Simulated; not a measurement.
Input (CCSD(T)/def2-TZVPPD):
A basis named .json is the Basis Set Exchange file of that set.

Input:
```yaml
crystal:
  periodic: [false, false, false]
  atoms:
    - {symbol: Bi, position_ang: [0.04526340, -0.03284952, 0.95363610]}
    - {symbol: I, position_ang: [1.09068113, 1.82953112, -0.73803030]}
    - {symbol: I, position_ang: [-1.16156533, -1.77808754, -0.75539981]}
basis:
  gaussian:
    orbitals: def2-TZVPPD.json
total_charge: 1
magnetization: {spin_polarized: false}
correlation: {method: ccsd_t, electrons: outside_noble_gas}
```

Output:

```
Functional definition: HF
integrals: 0.61 GiB planned
1590 factors; integrals over basis functions are off by at most 3.1e-4 eV
mean field: 1.00 GiB planned
mean field evaluation 1: about -21949.1649 eV, gradient 2.4e1 eV
mean field evaluation 2: about -21949.1750 eV, gradient 2.4e1 eV
mean field evaluation 4: about -21951.4468 eV, gradient 2.9e0 eV
mean field evaluation 8: about -21951.4988 eV, gradient 2.3e-1 eV
mean field evaluation 16: about -21950.0856 eV, gradient 2.4e1 eV
mean field evaluation 32: about -21944.5195 eV, gradient 2.7e-2 eV
mean field -21951.49987460 eV, -806.7027411306 hartree, gradient 3.7e-6 eV, S^2 0.000000; 0 other end points of the search recorded, 0 dependent functions left out
27 core orbitals not correlated
reference -21951.49987460 eV, -806.7027411306 hartree; 9, 9 occupied and 138, 138 virtual orbitals, 1590 factors
second order -9.81875747 eV of doubles, -0.00000000 eV of singles
coupled cluster: 0.93 GiB planned
cycle   1  -10.25498747 eV  change   -4.4e-1 eV  update   1.2e-1
cycle   2  -10.54385921 eV  change   -2.9e-1 eV  update   4.1e-2
cycle   3  -10.65205743 eV  change   -1.1e-1 eV  update   3.1e-2
cycle   4  -10.63955224 eV  change    1.3e-2 eV  update   1.2e-2
cycle   5  -10.63644907 eV  change    3.1e-3 eV  update   5.6e-3
cycle   6  -10.63751097 eV  change   -1.1e-3 eV  update   1.7e-3
cycle   7  -10.63750210 eV  change    8.9e-6 eV  update   5.3e-4
cycle   8  -10.63761057 eV  change   -1.1e-4 eV  update   1.5e-4
cycle   9  -10.63761484 eV  change   -4.3e-6 eV  update   4.3e-5
cycle  10  -10.63759443 eV  change    2.0e-5 eV  update   1.7e-5
coupled cluster: 0.93 GiB planned
perturbative correction -0.59811496 eV, -0.0219803193 hartree
Total energy: -21962.73558399 eV, -807.1156458349 hartree
```
